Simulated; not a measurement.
All-electron atom: Og in [Rn] 5f14 6d10 7s2 7p6 (a chosen configuration; the ground configuration is not known). Calculated with a radial shooting solver on a logarithmic mesh with Libxc functionals: scalar-relativistic Kohn-Sham, BP86, spin-polarised, spherical densities, finite nucleus; Fermi nuclear charge, rms radius 6.14 fm (estimated from 0.836 A^(1/3) + 0.57 fm).

Unscreened Slater integrals over Kohn-Sham orbitals (eV). They are taken over the spin-up orbitals.

\begin{tabular}{lr}
integral & value \\ \hline
F0(7p,7p) & 9.1241 \\
F2(7p,7p) & 4.9377 \\
F0(7p,7s) & 10.601 \\
G1(7p,7s) & 4.9459 \\
F0(7p,6d) & 11.204 \\
F2(7p,6d) & 3.8071 \\
G1(7p,6d) & 1.4449 \\
G3(7p,6d) & 1.2197 \\
F0(7p,6p) & 11.525 \\
F2(7p,6p) & 2.8814 \\
G0(7p,6p) & 0.42172 \\
G2(7p,6p) & 0.59599 \\
F0(7s,7s) & 13.671 \\
F0(7s,6d) & 15.411 \\
G2(7s,6d) & 5.0392 \\
F0(7s,6p) & 16.316 \\
G1(7s,6p) & 2.1761 \\
F0(6d,6d) & 18.859 \\
F2(6d,6d) & 10.193 \\
F4(6d,6d) & 6.9463 \\
F0(6d,6p) & 21.001 \\
F2(6d,6p) & 10.742 \\
G1(6d,6p) & 12.352 \\
G3(6d,6p) & 7.8695 \\
F0(6p,6p) & 24.436 \\
F2(6p,6p) & 13.424 \\
\end{tabular}

The calculation behind this took 0.49 s of wall time on one thread (processor not recorded).
